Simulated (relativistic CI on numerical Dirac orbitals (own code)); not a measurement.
## Hs99+: computed level list

These numbers are calculated, not measured: Dirac-Coulomb-Breit CI, orbitals from a KLI potential per configuration, a model potential for QED, unscaled Slater integrals (own radial code, finite nucleus).

CI space (outside the closed core 1s2): 2s2 2p5, 2s 2p6, 2s2 2p4 3s, 2s2 2p4 3p, 2s2 2p4 3d, 2p6 3s, 2p6 3p, 2s 2p5 3s, 2p6 3d, 2s 2p5 3p, 2s2 2p4 4s, 2s2 2p4 4p, 2s 2p5 3d, 2s2 2p4 4d, 2s2 2p3 3s2, 2s2 2p4 4f. Levels of other configurations are missing.

The lowest level is 2s2 2p5 2P°_3/2, with 100 % of that term; Hund's rules for 2s2 2p5 give 2P° with J = 3/2, in agreement.

```
No.  Configuration  Term    J   E (eV)    %  Landé g  Lifetime (s)  jj configuration (%)
  1        2s2 2p5   2P°  3/2      0.0  100    1.255                       2p3/2^3 (100)
  2        2s2 2p5   2P°  1/2   8998.9  100    0.540      1.69e-13   2p1/2 2p3/2^4 (100)
  3         2s 2p6    2S  1/2   9876.8  100    1.877      8.23e-16              2s (100)
  4     2s2 2p4 3s    4P  5/2  17409.8   67    1.395      3.41e-15      2p3/2^2 3s (100)
  5     2s2 2p4 3s    2P  3/2  17429.8   56    1.116      5.70e-16      2p3/2^2 3s (100)
  6     2s2 2p4 3s    2S  1/2  17529.5   66    1.953      1.14e-15      2p3/2^2 3s (100)
  7     2s2 2p4 3p   2D°  5/2  17661.0   37    1.128      6.37e-14   2p3/2^2 3p1/2 (100)
  8     2s2 2p4 3p   4P°  3/2  17663.6   30    1.384      1.32e-13   2p3/2^2 3p1/2 (100)
  9     2s2 2p4 3p   2P°  1/2  17773.6   74    0.615      7.79e-14   2p3/2^2 3p1/2 (100)
 10     2s2 2p4 3p   4D°  7/2  20242.4   67    1.274      1.01e-14   2p3/2^2 3p3/2 (100)
 11     2s2 2p4 3p   2D°  5/2  20244.0   52    1.272      1.01e-14   2p3/2^2 3p3/2 (100)
 12     2s2 2p4 3p   2P°  1/2  20246.1   52    1.209      1.02e-14   2p3/2^2 3p3/2 (100)
 13     2s2 2p4 3p   2P°  3/2  20332.1   49    1.269      8.48e-15   2p3/2^2 3p3/2 (100)
 14     2s2 2p4 3p   2P°  3/2  20379.7   72    1.294      1.01e-14   2p3/2^2 3p3/2 (100)
 15     2s2 2p4 3d    2F  7/2  20474.8   39    1.047      1.48e-14   2p3/2^2 3d3/2 (100)
 16     2s2 2p4 3d    4D  5/2  20479.8   30    1.084      1.18e-15   2p3/2^2 3d3/2 (100)
 17     2s2 2p4 3d    4D  3/2  20481.5   31    1.144      4.22e-15   2p3/2^2 3d3/2 (100)
 18     2s2 2p4 3d    4P  1/2  20487.9   54    1.710      4.54e-16   2p3/2^2 3d3/2 (100)
 19     2s2 2p4 3d    2D  3/2  20593.4   70    0.778      2.47e-15   2p3/2^2 3d3/2 (100)
 20     2s2 2p4 3d    4F  9/2  20975.7   67    1.207      6.08e-13   2p3/2^2 3d5/2 (100)
 21     2s2 2p4 3d    2F  7/2  20977.0   50    1.204      2.28e-13   2p3/2^2 3d5/2 (100)
 22     2s2 2p4 3d    2P  1/2  21001.4   65    1.088      2.80e-16   2p3/2^2 3d5/2 (100)
 23     2s2 2p4 3d    2D  5/2  21037.4   53    1.189      1.14e-16   2p3/2^2 3d5/2 (100)
 24     2s2 2p4 3d    2P  3/2  21038.6   47    1.181      1.04e-16   2p3/2^2 3d5/2 (100)
 25     2s2 2p4 3d    2D  5/2  21110.6   70    1.169      2.32e-16   2p3/2^2 3d5/2 (100)
 26     2s2 2p4 4s    4P  5/2  26251.3   67    1.399      1.52e-15      2p3/2^2 4s (100)
 27     2s2 2p4 4s    2P  3/2  26257.8   56    1.112      8.37e-16      2p3/2^2 4s (100)
 28     2s2 2p4 4p   2D°  5/2  26351.8   37    1.133      1.49e-15   2p3/2^2 4p1/2 (100)
 29     2s2 2p4 4p   4P°  3/2  26353.0   30    1.380      1.47e-15   2p3/2^2 4p1/2 (100)
 30     2s2 2p4 4s    2S  1/2  26366.9   66    1.974      1.16e-15      2p3/2^2 4s (100)
```

Energies count from the lowest computed level; ° marks odd parity; lifetimes are radiative, by E1, M1, E2, M2 decay to levels of this space only. Filled j subshells are mostly left out of the jj labels.

The mean weight of the leading LS term, summed over parents, in these 30 levels is 58 %, and that of the leading jj configuration (from the same eigenvectors) 100 %, so jj coupling describes them better and the LS labels are nominal.

At this charge energies of transitions that change n are usually good to better than 1 %, and those within a shell (Δn = 0) to a few per cent.

LS names give the leading component of a level, which can be under half, so a name can repeat, a term be missing and a line seem to break the LS rules.

The calculation behind this took 0.42 s on one thread (processor not recorded).
